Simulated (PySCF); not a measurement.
Species: C₆H₈FN (charge -1 and doublet state).
Geometry (GFN2-xTB, Å), atoms numbered from 1 in this order:
```xyz
16
C6H8FN angstrom
C     -2.554   -0.039   -1.009
C     -1.482    0.349   -0.248
C     -0.536   -0.489    0.390
N     -0.429   -1.804    0.336
C      0.547    0.209    1.197
C      1.485    0.764    0.182
C      2.636    0.172   -0.155
F      3.403    0.626   -1.209
H     -3.246    0.681   -1.419
H     -2.754   -1.075   -1.234
H     -1.363    1.418   -0.082
H     -1.112   -2.195   -0.316
H      0.130    1.006    1.824
H      1.050   -0.527    1.825
H      1.153    1.621   -0.387
H      3.064   -0.709    0.293
```

The hyperfine couplings belong to this conformer and change with its torsions.

The species is `C=C[C]([NH-])C/C=C/F` [radical] (charge -1).

Method: UKS B3LYP, pcH-1 on C F H N, non-relativistic, mean-field spin-orbit, GIAO (PySCF 2.14.0). Whether the extra electron is bound in the gas phase wasn't checked; a finite basis holds it in any case. The geometry wasn't refined by DFT: couplings that depend on bond lengths, twists or pyramidal angles can differ widely from those at the functional's own minimum, by a factor of two or more for some ions and for spin on atoms past the first row. Stability of the SCF solution: not tested.

(1) Give the principal g shifts and their parts.

(2) At 9.387 GHz, how far is the centre of the isotropic spectrum from where a free electron (g = 2.002319) resonates?

(3) Average each term over the three axes. Which is largest in size?

(4) In a frozen sample, at which fields do the three g values resonate at 9.5, 34, 94 and 263 GHz (hyperfine left aside), and which band first spreads them over more than twice a line width of 0.5 mT?

## Answers

(1) 
```
                    Δg (ppm)     1     2     3
relativistic mass correction  -167  -167  -167
            gauge correction    -3    30    18
   orbital Zeeman/spin–orbit   202  1166  1360
                       total    33  1029  1211
```

So g = 2.00235, 2.00335, 2.00353 and g_iso = 2.00308; the tensor is rhombic: the two nearest values differ by 15 % of g3 − g1. Axes: g3 points within 4° of the C2–C3 bond.

(2) B = hν/(g μB) with μB/h = 13.99624 MHz/mT gives 334.95 mT for the free electron and 334.82 mT at g_iso, 0.13 mT lower.

(3) The orbital-Zeeman/spin–orbit term 909, the mass correction -167 and the gauge correction 15 ppm, for a total of 758 ppm. The orbital-Zeeman/spin–orbit term is the largest in size. The mass correction is the same along every axis, so the anisotropy comes from the other two: their spans along these axes are 33 (gauge) and 1158 ppm (orbital Zeeman/spin–orbit).

(4) 
| band | GHz | B(g3) mT | B(g2) mT | B(g1) mT | spread mT |
| --- | --- | --- | --- | --- | --- |
| X | 9.5 | 338.78 | 338.81 | 338.98 | 0.20 |
| Q | 34.0 | 1212.47 | 1212.58 | 1213.18 | 0.71 |
| W | 94.0 | 3352.13 | 3352.43 | 3354.10 | 1.97 |
| J | 263.0 | 9378.82 | 9379.67 | 9384.34 | 5.52 |

The spread grows in proportion to the frequency. W band is the first where it exceeds 1.0 mT.

Largest spin populations (Mulliken): C1 (+0.50), N4 (+0.30), C3 (+0.13) and C7 (+0.09).

The HOMO–LUMO gaps are 2.46 eV among the α and 4.81 eV among the β orbitals.

The SMILES draws the unpaired electron on C3; the largest computed Mulliken spin population is on C1 (0.50 against 0.13).

Cost: the PySCF run behind this (16 atoms in its input) took 76 s of wall time on one thread of Arm Neoverse V1, with a peak memory of 0.97 GiB. The host was shared, so the time is rough.
